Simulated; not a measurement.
`C[SiH]1[CH2][Al]1[SH]` + H₂ → `C[SiH]1[CH2][AlH]1` + H₂S at 500 K and 1 bar (hydrogenolysis of the Al–S bond).

Gas-phase electronic energies from the program, PBE0-D4/def2-TZVP geometries. CCSD(T)/CBS is the MP2 limit (def2-TZVPP, def2-QZVPP) plus CCSD(T) − MP2 in def2-TZVPP, frozen cores. This one scheme is used for every species. Each species was taken in one conformer, which may not be the lowest.

```csv
species,CCSD(T)/CBS energy (Eh),H − E (kJ/mol),S (J/(mol·K))
`C[SiH]1[CH2][Al]1[SH]`,-1009.19910,268.0,465.2
H₂,-1.17544,41.0,145.5
`C[SiH]1[CH2][AlH]1`,-611.36309,249.6,406.3
H₂S,-398.97279,57.0,224.0
```

H − E and S are ideal-gas, rigid-rotor, harmonic terms from PBE0-D4/def2-TZVP, for one conformer and one mirror image of each species. For small species the MP2-based limit differs from directly extrapolated CCSD(T) by up to some mEh (0.8 for H₂); such offsets cancel only in part. 1 Eh = 2625.50 kJ/mol, R = 8.31446 J/(mol·K).

By hand: ΔE, ΔH, ΔS and ΔG.

ΔE = (-611.36309) + (-398.97279) − (-1009.19910) − (-1.17544) = 0.03866 Eh = 101.5 kJ/mol. Δ(H − E) = 249.6 + 57.0 − 268.0 − 41.0 = -2.4, so ΔH = 99.1 kJ/mol. ΔS = 406.3 + 224.0 − 465.2 − 145.5 = 19.6 J/(mol·K). ΔG = 99.1 − 500 × (19.6)/1000 = 89.3 kJ/mol.

By hand: the equilibrium constant, and the temperature at which ΔG would vanish if ΔH and ΔS stayed fixed.

log₁₀ K = −ΔG/(RT ln 10) = -9.3. ΔG = 0 at ΔH/ΔS = 5056 K, far beyond where these terms or the molecules hold.

ΔH outweighs TΔS. A doubt of 5 kJ/mol in ΔE shifts log₁₀ K by 0.5 here. Other conformers and mirror images would add mixing entropy, several J/(mol·K) or more a flexible species. These are equilibria of isolated gas molecules and say nothing of rates. Largest T1 diagnostic: 0.012 (customary marks: 0.02 for closed shells, 0.045 for open ones).

Wall times of runs on species here (2 to 12 atoms): PBE0-D4/def2-TZVPP single point (4 runs), 0.05 to 4.7 s each; PBE0-D4/def2-TZVP relaxation (4 runs), 0.15 to 51 s each; MP2/def2-QZVPP single point (2 runs), 21 to 30 s each; CCSD(T)/def2-TZVPP single point (4 runs), 0.1 s to 4.6 min each. They ran on 2 to 4 threads of AMD EPYC 9B14 or Arm Neoverse V1 (where recorded). Some hosts were shared with other jobs. The program was a development build.
